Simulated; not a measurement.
Question: The mean radii <r> (bohr) of the occupied orbitals of an atom or ion are listed with their occupations. Calculated with a radial shooting solver on a logarithmic mesh with Libxc functionals: scalar-relativistic Kohn-Sham, SOGGA, spin-polarised, spherical densities, finite nucleus; Fermi nuclear charge, rms radius of each element as measured or else 0.836 A^(1/3) + 0.57 fm.

| orbital | occ. | <r> |
|---|---|---|
| 1s up | 1 | 0.01051 |
| 1s down | 1 | 0.01051 |
| 2s up | 1 | 0.04410 |
| 2s down | 1 | 0.04410 |
| 2p up | 3 | 0.04359 |
| 2p down | 3 | 0.04359 |
| 3s up | 1 | 0.1147 |
| 3s down | 1 | 0.1147 |
| 3p up | 3 | 0.1232 |
| 3p down | 3 | 0.1232 |
| 3d up | 5 | 0.1133 |
| 3d down | 5 | 0.1133 |
| 4s up | 1 | 0.2450 |
| 4s down | 1 | 0.2450 |
| 4p up | 3 | 0.2720 |
| 4p down | 3 | 0.2720 |
| 4d up | 5 | 0.2808 |
| 4d down | 5 | 0.2808 |
| 4f up | 7 | 0.2679 |
| 4f down | 7 | 0.2679 |
| 5s up | 1 | 0.4874 |
| 5s down | 1 | 0.4874 |
| 5p up | 3 | 0.5601 |
| 5p down | 3 | 0.5600 |
| 5d up | 5 | 0.6369 |
| 5d down | 5 | 0.6364 |
| 6s up | 1 | 1.024 |
| 6s down | 1 | 1.020 |
| 6p up | 3 | 1.288 |
| 6p down | 2 | 1.283 |
| 5f up | 7 | 0.8009 |
| 5f down | 7 | 0.7961 |
| 7s up | 1 | 2.691 |
| 7s down | 1 | 2.800 |
| 6d up | 5 | 1.989 |
| 6d down | 2 | 2.080 |

Name the element and its charge. Open shells, if any, are filled with parallel spins first.

Answer: Z = 108, hassium, charge 0: Hs in [Hg] 5f14 6p5 6d7 7s2. The 1s radius gives Z: for a bare nucleus <r> = (2 gamma + 1)/(2Z) with gamma = sqrt(1 - (Z/c)^2), 0.01033 bohr for Z = 108, and screening makes it slightly larger (0.01051 here). The occupations add up to 108, and the charge is Z minus that.

Timing: the run behind this took 0.45 s (wall time) on one thread (processor not recorded).
